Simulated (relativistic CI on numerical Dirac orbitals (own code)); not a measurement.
**Db XLII: sensitivity of the levels to the model**

Base calculation: Dirac-Coulomb-Breit CI, orbitals from a KLI potential per configuration, QED by a radiative potential, unscaled Slater integrals.

CI space (outside the closed core [Kr] 4d10): 4f14.5s2.5p2, 4f14.5s.5p3, 4f14.5s2.5p.5d, 4f14.5p4, 4f14.5s2.5d2, 4f14.5s2.5p.5f, 4f14.5s.5p2.5d, 4f14.5s2.5p.5g, 4f14.5s2.5f2, 4f14.5s.5p2.5f, 4f14.5p2.5d2, 4f12.5s2.5p4, 4f14.5s2.5d.5f, 4f14.5s.5p2.5g, 4f14.5p3.5d, 4f14.5s.5p.5d2, 4f13.5s2.5p3, 4f14.5s2.5p.6s, 4f13.5s.5p4, 4f14.5s2.5g2, 4f14.5s2.5d.6s, 4f14.5p2.5f2, 4f14.5s2.5p.6p, 4f14.5s2.5d.5g, 4f14.5p3.5f, 4f14.5s.5p.5d.5f, 4f14.5s2.5f.6s, 4f14.5p3.6s, 4f13.5s.5p3.5d, 4f14.5s.5p.5d.6s, 4f13.5s2.5p.5d2, 4f14.5s.5p2.6s, 4f13.5s2.5p2.5d, 4f14.5s2.5p.6d, 4f14.5p2.5g2, 4f14.5s2.6s2. Levels of other configurations are missing.

Variants: (1) Breit term removed. Shifts of the energy above 4f14.5s2.5p2 3P_0, in eV, for the lowest level and the first level of each name with at least 55 % of one term (blank where a level changes its place among those of its configuration and J or its character, or is not in the variant):

| Level | Base | Δ(1) |
| --- | --- | --- |
| 4f14.5s2.5p2 3P_0 | 0.000 | 0.000 |
| 4f14.5s2.5p2 3P_1 | 169.287 | +1.724 |
| 4f14.5s2.5p2 1D_2 | 172.597 | +1.747 |
| 4f14.5s2.5p.5d 3F°_2 | 316.115 | +2.103 |
| 4f14.5s2.5p2 3P_2 | 344.555 | +3.449 |
| 4f14.5s2.5p2 1S_0 | 351.963 | +3.436 |
| 4f14.5s.5p3 3D°_3 | 438.126 | +2.261 |
| 4f14.5s.5p3 3P°_0 | 442.419 | +2.197 |
| 4f14.5s.5p3 1D°_2 | 450.146 | +2.272 |
| 4f14.5s2.5p.5d 3P°_0 | 499.018 | +3.808 |
| 4f14.5s2.5p.5d 3P°_1 | 499.271 | +3.847 |
| 4f14.5s2.5p.5d 3F°_4 | 519.925 | +4.330 |
| 4f14.5s2.5p.5f 3G_3 | 531.063 | +2.912 |
| 4f14.5s2.5p.5d 3D°_3 | 534.972 | +4.306 |

At this charge energies of transitions that change n are usually good to better than 1 %, and those within a shell (Δn = 0) to a few per cent.

Ionisation energy from the two ground configurations alone: base 1732.91 eV; Breit term removed 1736.35 eV.

LS names give the leading component of a level, which can be under half, so a name can repeat, a term be missing and a line seem to break the LS rules.

Of two timed runs behind this, the shorter needed 4.5 s of wall time and the longer 5.5 s, on one thread (processor not recorded).
